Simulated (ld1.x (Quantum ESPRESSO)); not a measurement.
**LDA (PZ) RRKJ dataset for As (Z = 33), scalar-relativistic all-electron reference.**

ld1.x (Quantum ESPRESSO) 7.5 input, shortened:

```
&input
   title='As', zed=33., rel=1, dft='PZ', iswitch=3,
   config='[Ar] 3d10 4s2 4p3'
 /
 &inputp
   pseudotype=2, tm=.false., lloc=1,
   nlcc=.false.
 /
3
4S  1  0   2.00   0.00  0.60  0.60  0.0
3D  3  2  10.00   0.00  1.00  1.00  0.0
4P  2  1   3.00   0.00  1.40  1.40  0.0
 &test
   configts(1)='3d10 4s2 4p3'
 /
```

All-electron outer shells of the reference configuration (LDA (PZ), scalar-relativistic, ld1.x):

```
shell  level (eV)  outermost node (bohr)  outermost maximum (bohr)
   3s     -189.50                   0.25                      0.52
   3p     -133.41                   0.22                      0.52
   3d      -40.89                      –                      0.47
   4s      -14.70                   0.73                      1.61
   4p       -5.35                   0.78                      1.97
```

Q: Is a potential produced?

A: No. ld1.x (Quantum ESPRESSO) 7.5 stopped with "compute_phi: phi has nodes before r_c": the RRKJ expansion in Bessel functions gave a pseudo-wave with a node inside its radius. The 4s radius of 0.60 bohr lies inside the outermost node of the all-electron wave at 0.73 bohr. Before that it printed "This function has    1 nodes for 0 < r <    0.594".

Run time: the calculation behind this lasted 0.1 s of wall time on one thread (processor not recorded).
